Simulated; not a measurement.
Two isomers of C2H5AlFGa: A = `C=[C](F)[GaH][AlH2]`, B = `F/[C]([GaH2])=[CH]/[AlH2]`.

Computed with an electronic-structure code on PBE0-D4/def2-TZVP structures; ΔE is electronic, products minus reactants. CBS: MP2 limit from def2 TZ/QZ plus the TZ coupled-cluster correction, frozen cores. DFT in def2-TZVPP. B3LYP here is the variant with VWN-RPA as its local correlation; programs differ in this. For Ga outer-core shells are correlated without core-valence functions, which leaves a few kJ/mol of doubt a bond. Scalar relativity is left out up to krypton. One conformer a species, not always the lowest. Close contacts that the SMILES don't draw, and that count in the energies: H···Al 1.91 Å in `F/[C]([GaH2])=[CH]/[AlH2]`.

A:

```xyz
10

C    -1.2704    0.3149   -2.0115
C    -0.8001   -0.1838   -0.8741
F    -1.3582   -1.3350   -0.4095
Ga    0.6490    0.5977    0.2252
Al    1.3420   -0.5447    2.3545
H    -2.0719   -0.1658   -2.5647
H    -0.8456    1.2289   -2.4049
H     1.2176    1.9221   -0.4158
H     0.6484   -0.1866    3.7413
H     2.4892   -1.6476    2.3594
```

B:

```xyz
10

F     0.411    0.116    2.697
C     0.209    0.083    1.361
Ga    0.212    1.654    0.244
C    -0.009   -1.049    0.687
Al   -0.282   -0.877   -1.271
H    -0.080    1.021   -1.245
H     0.389    3.192    0.302
H    -0.021   -1.979    1.262
H    -1.775   -0.939   -1.816
H     0.946   -1.222   -2.220
```

(1) Which is lower in electronic energy at CCSD(T)/CBS, and by how much? (Best estimate.)

(2) Give E(B) − E(A) in kcal/mol with CCSD/def2-TZVPP, ωB97M-V, B3LYP-D4, CCSD(T)/def2-TZVPP, CCSD(T)/def2-SVP, LDA (SPW92), B2PLYP. (Estimate.)

(3) Does the order hold for the free energy at 298.15 K (harmonic terms from PBE0-D4)? (Estimate.)

Largest T1 diagnostic: 0.014.

Results:

(1) The program gave: B, by 2.6 kcal/mol.

(2) Computed: CCSD/def2-TZVPP -1.7, ωB97M-V -3.6, B3LYP-D4 -1.7, CCSD(T)/def2-TZVPP -2.8, CCSD(T)/def2-SVP -2.2, LDA (SPW92) -6.1, B2PLYP -2.0. None reverses the order clearly.

(3) The program gave: Yes: G(B) − G(A) = -2.4 kcal/mol, for one conformer each. Modes under 60 cm⁻¹, often nearly free rotors, make the harmonic entropy too high.

The D4 term adds −1.5 kcal/mol with B3LYP and −0.7 kcal/mol with PBE0; it sums over pairs of atoms, weighted by their polarisabilities, and B3LYP, whose exchange is more repulsive, gets the larger term. Leaving LDA and LC-ωPBE aside and taking each functional with its dispersion term where it has one, the values, not all of them listed here, spread over 4.1 kcal/mol, from B97M-V to BLYP-D4. LDA lies −4.1 kcal/mol from PBE without D4.

Wall times of runs on species here (10 atoms): BLYP-D4/def2-TZVPP single point (2 runs), 1.2 to 3.4 s each; PBE0-D4/def2-TZVPP single point (2 runs), 2 to 5.5 s each; CCSD(T)/def2-SVP single point (2 runs), 3.7 to 11 s each; B97M-V/def2-TZVPP single point (2 runs), 4.1 to 13 s each; PBE0-D4/def2-TZVP relaxation (2 runs), 22 s to 2.4 min each; PBE0-D4/def2-TZVP vibrational analysis (2 runs), 89 s to 4.3 min each. They ran on 4 threads of Arm Neoverse V1 or Intel Xeon 6975P-C. The hosts were shared, so the times are rough. The program was a development build.
